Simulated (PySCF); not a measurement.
Ta, quartet (core potentials on Ta).

Input for PySCF:
```python
from pyscf import gto, scf, dft

mol = gto.M(
    atom='''
Ta    0.000000    0.000000    0.000000
''',
    basis='def2-svpd',
    ecp={'Ta': 'def2-svpd'},
    charge=0,
    spin=3,
    verbose=4,
)

mf = dft.UKS(mol)
mf.xc = 'pbe'
mf.kernel()
```

Question: Give the <S^2> at the level PBE/def2-SVPD.

Answer: 3.756

Question: Estimate the total energy that PBE/def2-SVPD returns for this input.

Answer: -56.852491 Ha

These values belong to the state on which the SCF converged, which isn't shown to be the lowest.
